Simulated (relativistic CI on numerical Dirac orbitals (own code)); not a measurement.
No3+: 6p photoemission

Computed with this model: Dirac-Coulomb-Breit CI, separate exchange-only KLI orbitals for each configuration, a model potential for QED, valence Slater integrals scaled by 0.9, multiplet model of photoemission in the sudden approximation; configurations [Rn] 5f13 → [Xe] 4f14 5d10 5f13 6s2 6p5; 300 K; Lorentzian 1.12 eV and Gaussian 0.5 eV FWHM. Energies are those of the free ion, without screening or charge transfer. The energies are binding energies and can lie tens of eV above those of solids. S is read from ⟨S²⟩ = S(S + 1).

Computed curve for free ion, scaled to 100 at the maximum (points under 2 are left out and the grid is thinned):

Energy (eV), Intensity and a bar:
```
     51.2        2.0 
     51.6        2.4 
     52.0        3.0 
     52.4        3.7 #
     52.8        4.8 #
     53.2        6.4 #
     53.6        9.1 ##
     54.2       17.4 #####
     54.6       30.7 #########
     55.0       58.5 ##################
     55.4       94.4 ##############################
     55.8       91.6 #############################
     56.2       57.0 ##################
     56.6       35.9 ###########
     57.0       31.2 #########
     57.4       29.2 #########
     57.8       20.5 ######
     58.2       12.7 ###
     58.6        9.0 ##
     59.0        6.9 ##
     59.6        4.3 #
     60.0        3.2 
     60.4        2.5 
     60.8        2.1 
     72.0        2.5 
     72.4        3.2 
     72.8        4.4 #
     73.2        6.4 #
     73.6       10.3 ###
     74.0       18.4 #####
     74.4       33.9 ##########
     74.8       50.1 ################
     75.2       51.6 ################
     75.8       26.4 ########
     76.2       14.1 ####
     76.6        8.3 ##
     77.0        5.4 #
     77.4        3.8 #
     77.8        2.8 
     78.2        2.2
```

The ground state has S = 0.50, and the centroid lies at 62.27 eV.
